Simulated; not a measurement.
`C=[N][AlH][SiH3]` + NH₃ → `C=[N][AlH][NH2]` + SiH₄ at 700 K and 1 bar (cleavage of the Al–Si bond).

Computed with an electronic-structure code on PBE0-D4/def2-TZVP structures; ΔE is electronic, products minus reactants. CCSD(T)/CBS adds triple-zeta CCSD(T) − MP2 to the extrapolated MP2 energy (def2 sets, frozen cores). This one scheme is used for every species. One conformer a species, not always the lowest.

| species | CCSD(T)/CBS energy (Eh) | H − E (kJ/mol) | S (J/(mol·K)) |
| --- | --- | --- | --- |
| `C=[N][AlH][SiH3]` | -627.43666 | 239.9 | 475.1 |
| NH₃ | -56.50880 | 116.9 | 226.5 |
| `C=[N][AlH][NH2]` | -392.51195 | 232.9 | 431.2 |
| SiH₄ | -291.46306 | 115.5 | 252.9 |

H − E and S are ideal-gas, rigid-rotor, harmonic terms from PBE0-D4/def2-TZVP, for one conformer and one mirror image of each species. 1 Eh = 2625.50 kJ/mol, R = 8.31446 J/(mol·K).

Q: By hand: ΔE, ΔH, ΔS and ΔG.

A: ΔE = (-392.51195) + (-291.46306) − (-627.43666) − (-56.50880) = -0.02955 Eh = -77.6 kJ/mol. Δ(H − E) = 232.9 + 115.5 − 239.9 − 116.9 = -8.4, so ΔH = -86.0 kJ/mol. ΔS = 431.2 + 252.9 − 475.1 − 226.5 = -17.5 J/(mol·K). ΔG = -86.0 − 700 × (-17.5)/1000 = -73.8 kJ/mol.

Q: By hand: the equilibrium constant, and the temperature at which ΔG would vanish if ΔH and ΔS stayed fixed.

A: log₁₀ K = −ΔG/(RT ln 10) = 5.5. ΔG = 0 at ΔH/ΔS = 4914 K, far beyond where these terms or the molecules hold.

ΔH outweighs TΔS. A doubt of 5 kJ/mol in ΔE shifts log₁₀ K by 0.4 here. Other conformers and mirror images would add mixing entropy, several J/(mol·K) or more a flexible species. Modes under 60 cm⁻¹, often nearly free rotors, make the harmonic entropy too high. These are equilibria of isolated gas molecules and say nothing of rates. Largest T1 diagnostic: 0.015 (customary marks: 0.02 for closed shells, 0.045 for open ones).

Wall times of runs on species here (4 to 10 atoms): PBE0-D4/def2-TZVP relaxation (4 runs), 2 s to 3.9 min each; PBE0-D4/def2-TZVP vibrational analysis (4 runs), 7.5 s to 2.1 min each. They ran on 2 threads of various AMD EPYC, Arm Neoverse and Intel Xeon processors (where recorded). Some hosts were shared, so the times are rough. The program was a development build.
